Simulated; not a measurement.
Reactions of C₂H₉NSSi, SMILES `CNC([SiH3])S`.

Computed with an electronic-structure code on PBE0-D4/def2-TZVP structures; ΔE is electronic, products minus reactants. CCSD(T)/CBS is the MP2 limit (def2-TZVPP, def2-QZVPP) plus CCSD(T) − MP2 in def2-TZVPP, frozen cores. This one scheme is used for every species, atoms too. Functionals use def2-TZVPP. No spin–orbit coupling; open shells (•) take unrestricted orbitals. Spin–orbit coupling would lower the free atoms: a little for C, S, Si. For As outer-core shells are correlated without core-valence functions, so the limit isn't a true one: a few kJ/mol of doubt a bond, and 10 to 20 or more in all where bonds break to atoms. Scalar relativity is left out up to krypton. Each species was taken in one conformer, which may not be the lowest.

```tsv
reaction	ωB97X-V (kJ/mol)	CCSD/CBS(def2) (kJ/mol)	PBE-D4 (kJ/mol)	CCSD(T)/CBS(def2) (kJ/mol)
`CNC([SiH3])S` + `OC(S)S` → `OC(S)S[SiH3]` + `CNCS`	-64	-65	-62	-64
`CNC([SiH3])S` → `[CH2]` (triplet) + `NC([SiH3])S`	420	396	416	408
`CNC([SiH3])S` + `[SiH3]N[AsH2]` → `CN([SiH3])[AsH2]` + `NC([SiH3])S`	14	13	12	13
`CNC([SiH3])S` + `NC(O)O` → `OC(O)N[SiH3]` + `CNCS`	-44	-46	-34	-42
`CNC([SiH3])S` → `CNCS` + `[SiH2]`	240	224	237	232
`CNC([SiH3])S` + NH₃ → `CNC(N)[SiH3]` + H₂S	21	26	24	28
`CNC([SiH3])S` → `CNCS[SiH3]`	-71	-71	-76	-71
`CNC([SiH3])S` → 2 C• + 9 H• + N• + S• + Si•	4787	4693	4828	4760
`CNC([SiH3])S` + H₂O → `CNC(O)S` + SiH₄	37	50	42	52
```

Largest T1 diagnostic: 0.014, for `[SiH2]`.

Wall-clock times of runs on species here (3 to 15 atoms): PBE-D4/def2-TZVPP single point (18 runs), 0.2 to 3.8 s each; CCSD(T)/def2-TZVPP single point (18 runs), 0.3 s to 17 min each. They ran on 2 to 4 threads of various AMD EPYC, Arm Neoverse and Intel Xeon processors (where recorded). Some hosts were shared with other jobs. The program was a development build.
